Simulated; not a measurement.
Task: Cm XLIII, configuration [Kr] 4d10 4f8. All-electron calculation, Dirac Kohn-Sham, LB94 model potential, spin-unpolarised, spherical densities, finite nucleus; open shells fill j = l - 1/2 first; Fermi nuclear charge, rms radius 5.8153 fm. Program: a radial shooting solver on a logarithmic mesh with Libxc functionals.

Spin-orbit splittings of the eigenvalues, e(l+1/2) - e(l-1/2), with zeta = 2 splitting/(2l+1) and mean radii in bohr:

shell  occ.  splitting (eV)  zeta (eV)  <r> j=l-1/2  <r> j=l+1/2
2p        6            4777       3184      0.04242      0.05322
3p        6            1121      747.1       0.1285       0.1475
3d       10           222.5      89.01       0.1268       0.1323
4p        6           322.8      215.2       0.2863       0.3194
4d       10           61.46      24.58       0.3099       0.3191
4f        8               ?          ?       0.2938       0.2979

Estimate the 4f splitting.

Result: 18.17 eV (zeta = 5.192 eV).

The calculation behind this took 0.15 s (wall time) on one thread (processor not recorded).
